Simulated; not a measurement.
A made-up structure of C2HBCl, doublet:

C1  (1.319, 0.123, 0.328)
C2  (0.136, -0.079, 0.145)
B3  (-1.289, -0.431, 0.055)
Cl4  (-2.523, 0.081, -1.011)
H5  (0.381, -0.105, 1.176)
(Å)

It is relaxed with PBE-D4/def2-SVP and then PBE0-D4/def2-TZVP. Atoms count as bonded within 1.22 times the sum of their covalent radii (H–H: 0.88 Å). The end point is not checked to be a true minimum.

Problem. Does its bonding change? (A judgement: the text doesn't fix the answer.)

Solution. By the calculation: Yes. Formed: none; broken: C2–H5.

Where it ends: The first stage lowers the energy by 2.78 eV in 19 steps. It ends as C₂HBCl ([CH][C][B][Cl]):
```
atom    x (Å)    y (Å)    z (Å)
  C1   0.8087  -0.0909   0.7802
  C2  -0.3217  -0.0986   0.3395
  B3  -1.7439  -0.1261  -0.0359
 Cl4  -2.5235  -0.0120  -1.5514
  H5   1.8042  -0.0834   1.1611
```

Labels in which every atom is bracketed show which atoms are joined, not bond orders.

For scale, one of the runs: PBE0-D4/def2-TZVP relaxation, 136 basis functions, launched by `dft run in.yaml --threads 2 --pin off --events-out ev --progress --plain --max-ram 4352MiB`. Hardware: 2 CPU threads of an Arm Neoverse V1, shared host. Wall time about 28 s.
